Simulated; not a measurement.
Bk, 97 electrons, occupied as [Rn] 5f9 6d0.5 7s1.5 (fractional occupations, a model configuration).

Calculated with a radial shooting solver on a logarithmic mesh with Libxc functionals: scalar-relativistic Kohn-Sham, r2SCAN, spin-polarised, spherical densities, finite nucleus; open shells are filled with parallel spins first (spin-orbit coupling, left out, can overturn this in heavy ions); meta-GGA in the generalised Kohn-Sham scheme; Fermi nuclear charge, rms radius 5.82 fm (estimated from 0.836 A^(1/3) + 0.57 fm).

Energy parts (hartree):
total: -32052.0114
kinetic: 38549.4040
electron-nucleus: -81926.3746
Hartree: 11845.2283
exchange-correlation: -520.2691

Orbitals (lengths in bohr, moments of r in powers of bohr):
orbital,occ.,eigenvalue (hartree),<r^4>,<1/r>,<r>,<r^2>
1s up,1,-4858.306,1.472e-07,135.3,0.01260,0.0002247
1s down,1,-4858.306,1.472e-07,135.3,0.01260,0.0002247
2s up,1,-928.6908,0.00001960,31.95,0.05283,0.003331
2s down,1,-928.6906,0.00001960,31.95,0.05283,0.003331
2p up,3,-756.5764,0.00001889,25.86,0.04999,0.003069
2p down,3,-756.5760,0.00001889,25.86,0.04999,0.003069
3s up,1,-239.0037,0.0006882,11.73,0.1364,0.02133
3s down,1,-238.9718,0.0006880,11.73,0.1364,0.02133
3p up,3,-191.6694,0.0008570,10.03,0.1419,0.02339
3p down,3,-191.6357,0.0008569,10.03,0.1419,0.02339
3d up,5,-153.7366,0.0006683,9.234,0.1295,0.01960
3d down,5,-153.7108,0.0006681,9.235,0.1295,0.01959
4s up,1,-63.04321,0.01350,5.129,0.2937,0.09728
4s down,1,-63.02840,0.01351,5.127,0.2938,0.09732
4p up,3,-47.56417,0.01924,4.455,0.3184,0.1150
4p down,3,-47.55506,0.01924,4.454,0.3184,0.1151
4d up,5,-33.05188,0.02387,4.019,0.3296,0.1249
4d down,5,-33.04022,0.02384,4.018,0.3296,0.1249
4f up,7,-18.12781,0.02537,3.676,0.3215,0.1204
4f down,7,-18.10177,0.02530,3.676,0.3215,0.1203
5s up,1,-14.34537,0.2321,2.336,0.6041,0.4076
5s down,1,-14.25693,0.2294,2.346,0.6023,0.4053
5p up,3,-9.48011,0.3868,2.002,0.6818,0.5214
5p down,3,-9.35676,0.3823,2.012,0.6795,0.5181
5d up,5,-4.59947,0.7602,1.679,0.7909,0.7101
5d down,5,-4.45014,0.7578,1.686,0.7888,0.7073
5f up,7,-0.17558,9.230,1.107,1.224,1.888
5f down,2,-0.03674,16.89,1.072,1.300,2.232
6s up,1,-2.08034,5.670,0.9975,1.330,1.979
6s down,1,-1.95974,5.995,0.9821,1.347,2.030
6p up,3,-0.92790,15.54,0.7724,1.676,3.175
6p down,3,-0.84524,16.58,0.7569,1.702,3.277
6d up,0.5,-0.03960,694.7,0.3686,3.670,17.05
7s up,1,-0.15820,513.9,0.3114,3.992,18.08
7s down,0.5,-0.11890,743.8,0.2876,4.329,21.42

The highest occupied level is 5f down at -1.000 eV. The electron density at the nucleus is 1.054e+07 e/bohr^3 (large components only). Summed over all electrons, <r^2> = 93.60 bohr^2, which gives a Langevin (diamagnetic) susceptibility term of -74.1 x 10^-6 cm^3/mol. The spin density at the nucleus is 103.7 e/bohr^3 (1s 0.6, 2s -1.6, 3s -29.0, 4s 38.1, 5s -115.1, 6s 95.4, 7s 115.3).

Timing: the run behind this took 0.57 s on one thread (processor not recorded).
